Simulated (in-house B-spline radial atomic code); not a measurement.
Whole-atom quantities along the 15-electron series, configuration [Ne] 3s2 3p3. Computed with an all-electron radial atomic-structure program (B-spline basis): non-relativistic Hartree-Fock, average of the configuration, point nuclei.

This level leaves out relativity, spin-orbit splitting included, which matters for heavy ions.

| ion | Z | E/Z² (Eh) | Σ<r²> (bohr²) | n(0)/Z³ (bohr⁻³) | Lamb diamagnetic shielding (ppm) | repulsion over attraction |
| --- | --- | --- | --- | --- | --- | --- |
| Bi68+ | 83 | -2.1147 | 0.21157 | 0.71944 | 6463.73 | 0.035964 |
| Po69+ | 84 | ? | ? | ? | ? | ? |
| At70+ | 85 | -2.1185 | 0.20085 | 0.7199 | 6625.46 | 0.035142 |
| Rn71+ | 86 | -2.1203 | 0.19579 | 0.72012 | 6706.33 | 0.034744 |
| Fr72+ | 87 | -2.122 | 0.19093 | 0.72034 | 6787.19 | 0.034356 |
| Ra73+ | 88 | -2.1237 | 0.18624 | 0.72055 | 6868.05 | 0.033976 |
| Ac74+ | 89 | -2.1254 | 0.18172 | 0.72076 | 6948.92 | 0.033604 |
| Th75+ | 90 | -2.1271 | 0.17736 | 0.72096 | 7029.78 | 0.033241 |
| Pa76+ | 91 | -2.1287 | 0.17316 | 0.72116 | 7110.65 | 0.032885 |
| U77+ | 92 | -2.1302 | 0.16911 | 0.72136 | 7191.51 | 0.032536 |
| Np78+ | 93 | -2.1318 | 0.1652 | 0.72155 | 7272.38 | 0.032195 |
| Pu79+ | 94 | -2.1333 | 0.16142 | 0.72174 | 7353.24 | 0.031861 |
| Am80+ | 95 | -2.1348 | 0.15777 | 0.72192 | 7434.1 | 0.031534 |
| Cm81+ | 96 | -2.1362 | 0.15424 | 0.7221 | 7514.97 | 0.031213 |
| Bk82+ | 97 | -2.1376 | 0.15083 | 0.72227 | 7595.83 | 0.030899 |
| Cf83+ | 98 | ? | ? | ? | ? | ? |
| Es84+ | 99 | -2.1404 | 0.14434 | 0.72262 | 7757.56 | 0.03029 |
| Fm85+ | 100 | -2.1417 | 0.14125 | 0.72278 | 7838.42 | 0.029994 |
| Md86+ | 101 | ? | ? | ? | ? | ? |
| No87+ | 102 | -2.1443 | 0.13537 | 0.7231 | 8000.15 | 0.029419 |
| Lr88+ | 103 | -2.1456 | 0.13256 | 0.72326 | 8081.02 | 0.02914 |
| Rf89+ | 104 | -2.1468 | 0.12984 | 0.72341 | 8161.88 | 0.028866 |
| Db90+ | 105 | -2.148 | 0.1272 | 0.72357 | 8242.74 | 0.028597 |

Q: Fill in the row of Po69+.

A: E/Z² (Eh): -2.1166; Σ<r²> (bohr²): 0.20611; n(0)/Z³ (bohr⁻³): 0.71968; Lamb diamagnetic shielding (ppm): 6544.6; repulsion over attraction: 0.035548.

Q: Fill in the row of Cf83+.

A: E/Z² (Eh): -2.139; Σ<r²> (bohr²): 0.14753; n(0)/Z³ (bohr⁻³): 0.72245; Lamb diamagnetic shielding (ppm): 7676.7; repulsion over attraction: 0.030592.

Q: Fill in the row of Md86+.

A: E/Z² (Eh): -2.143; Σ<r²> (bohr²): 0.13826; n(0)/Z³ (bohr⁻³): 0.72294; Lamb diamagnetic shielding (ppm): 7919.29; repulsion over attraction: 0.029704.

Q: With what power of Z does the column «Σ<r²> (bohr²)» change over this range?

A: A fit of the logarithm of its size against log Z from Z = 83 to 105 has slope -2.16. Unscreened non-relativistic hydrogenic orbitals would give -2.

Cost: 23 timed runs behind this took 0.02 to 0.05 s of wall time each (median 0.04 s), on one thread (processor not recorded).
